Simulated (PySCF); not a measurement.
**A survey of 15N NMR shifts**

- shieldings: GIAO PBE0/pcSseg-1
- structure optimised with GFN2-xTB
- program: PySCF 2.14
- equivalent nuclei averaged, relativity neglected, one computed conformer, in vacuum

Shieldings were converted by a linear fit to measured shifts: 15N (scatter 6.3 ppm rms vs CH3NO2, solution or neat liquid). A few per cent of atoms miss by over 2 rms, more outside the fitted compound classes.

Problem. Give the 15N shifts of `ClC[SiH2]c1ccccn1`, `N#CC[C@@H]1C=C1[SiH2]CCl`, `N#C[C@H]1CC[SiH2]/C1=C/Cl`, `C=N[SiH2][Si@@H](Cl)N([SiH3])[SiH3]`, `C=CS[SiH2]SCC#N`, `N#C[Si@@H]1CC[SiH2]/C1=C\F`.

Solution. 
```
                                                     compound                  environment  δ (ppm)
                                            ClC[SiH2]c1ccccn1  pyridine-type ring nitrogen    -48.8
                                     N#CC[C@@H]1C=C1[SiH2]CCl             nitrile nitrogen   -120.5
                                    N#C[C@H]1CC[SiH2]/C1=C/Cl             nitrile nitrogen   -119.0
[CH2:1]=[N:2][SiH2:3][Si@@H:4]([Cl:5])[N:6]([SiH3:7])[SiH3:8]           N2: imine nitrogen    -12.3
[CH2:1]=[N:2][SiH2:3][Si@@H:4]([Cl:5])[N:6]([SiH3:7])[SiH3:8]  N6: nitrogen bonded to 3 Si   -402.1
                                              C=CS[SiH2]SCC#N             nitrile nitrogen   -109.2
                                   N#C[Si@@H]1CC[SiH2]/C1=C\F             nitrile nitrogen    -59.9
```

Cost: 6 timed runs behind this (PBE0/pcSseg-1 NMR shielding; inputs of 15 to 19 atoms) took 23 to 77 s of wall time each (median 61 s), on one thread of various Arm Neoverse and Intel Xeon processors. The hosts were shared with other jobs.
